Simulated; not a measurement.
All-electron atom: Th LXIII in [Ar] 3d10 (the NIST ground configuration).

Method: Dirac Kohn-Sham, PBE, spin-unpolarised, spherical densities, finite nucleus; Fermi nuclear charge, rms radius 5.7848 fm; computed with a radial shooting solver on a logarithmic mesh with Libxc functionals.

Energy parts (hartree):
| part | energy |
|---|---|
| total | -23173.5798 |
| kinetic | 28544.9961 |
| electron-nucleus | -54971.1728 |
| Hartree | 3563.5457 |
| exchange-correlation | -310.9487 |

Orbitals (lengths in bohr, moments of r in powers of bohr; r(max) is where P^2 peaks; r(90%) holds 90 % of the orbital's charge):
orbital  occ.  eigenvalue (hartree)  r(90%)    r(max)  small-component weight
1s1/2       2             -4174.073  0.0261  0.008452                1.21e-01
2s1/2       2             -886.8791  0.0921   0.05014                2.85e-02
2p1/2       2             -861.2382  0.0798   0.03595                2.87e-02
2p3/2       4             -734.2774  0.0929   0.04459                2.45e-02
3s1/2       2             -319.2925   0.219    0.1399                1.02e-02
3p1/2       2             -307.9199   0.211    0.1295                1.01e-02
3p3/2       4             -277.3736   0.233    0.1460                8.95e-03
3d3/2       4             -259.7102   0.207    0.1120                8.77e-03
3d5/2       6             -253.3043   0.213    0.1164                8.48e-03

The highest occupied level is 3d5/2 at -6892.8 eV. Summed over all electrons, <r^2> = 0.4591 bohr^2, which gives a Langevin (diamagnetic) susceptibility term of -0.364 x 10^-6 cm^3/mol.

The calculation behind this took 0.06 s of wall time on one thread (processor not recorded).
